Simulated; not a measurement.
Problem. Spin polarisation of the 5p4 shell in Te. Start: [Kr] 4d10 5s2 5p(up 2, down 2); electrons of 5p are moved from spin down to spin up, other shells keep equal spins. All-electron calculation, scalar-relativistic Kohn-Sham, LDA (Slater exchange, Perdew-Wang correlation), spin-polarised, spherical densities, finite nucleus; Fermi nuclear charge, rms radius of each element as measured or else 0.836 A^(1/3) + 0.57 fm. Program: a radial shooting solver on a logarithmic mesh with Libxc functionals. Estimate the energy gained and the exchange splitting at a moment of 2 Bohr magnetons.

Solution. At moment 2 the spin-polarisation energy is -0.514 eV and the 5p exchange splitting 1.036 eV, that is 0.518 eV per Bohr magneton; E = -I m^2/4 would give I = 0.514 eV.

Time and hardware: two timed runs behind this took 0.23 s of wall time each, on one thread (processor not recorded).
